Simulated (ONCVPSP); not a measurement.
# thorium (Th), ONCV: configuration errors across variants

* Element: Th
* Generator: ONCVPSP 4.0.1
* Type: optimised norm-conserving Vanderbilt (ONCV)
* Functional: PBE
* Relativity: scalar-relativistic
* Frozen core: [Xe] 4f14 5d10
* Valence charge: 12
* Reference configuration: 6s2 6p6 6d2 7s1.5 (charge +0.5)
* Partial waves: 6s+7s: rc 2.20 bohr, ncon 4, nbas 7, qcut 4.2 1/bohr, 3 projectors, debl 2.2 Ha; 6p: rc 2.85 bohr, ncon 3, nbas 7, qcut 6.1 1/bohr, 2 projectors, debl 1.9 Ha; 6d: rc 2.85 bohr, ncon 4, nbas 8, qcut 3.8 1/bohr, 2 projectors, debl 3.4 Ha; f scattering state at 0.02 Ha: rc 2.30 bohr, ncon 3, nbas 7, qcut 5.4 1/bohr, 3 projectors, debl 4 Ha
* Local potential: polynomial inside 1.60 bohr (lpopt 3, dvloc0 6 Ha)
* Core correction: Teter function, fcfact 2.5, rcfact 1.45

In the f channel the program set the typed energies aside and used -0.245, 3.755, 7.755 Ha.

All-electron excitation energies from the reference (eV): (1) 6s2 6p6 6d2 7s2 -2.812; (2) 6s2 6p6 6d2 7s1 4.074; (3) 6s2 6p6 6d2 7s0 16.257; (4) 6s2 6p6 6d2.5 7s1.5 -2.126.

1 further variants failed, have other tests or too few solved ones, and are left out.

A true bound ghost makes a file unfit for plane-wave use even where its test errors are small: the radial tests pick states by their node count and pass the ghost by.

Errors AE − PS in meV (a dash: test not solved or not reliable):

```tsv
change	(1)	(2)	(3)	(4)	bound ghosts	GHOST(+) flags above zero
base	+0.6	-1.8	-12	-1.3	s	none
s: rc 2.14	+0.6	-1.8	-11	-1.3	s	none
s: rc 2.58	+0.5	-2.1	-15	-1.4	none	s
s: rc 2.86	+0.4	-2.2	-17	-1.5	none	s
s: rc 3.24	+0.3	-2.4	-18	-1.5	none	none
```

(1) Give the same row for: s: rc 1.82.

Results:

(1) +0.7, -1.6, -8.9, -1.2; bound ghosts: none; GHOST(+) flags above zero: s.

Cost: 6 timed runs behind this took 7.4 to 8.1 s of wall time each (median 7.7 s), on one thread (processor not recorded).
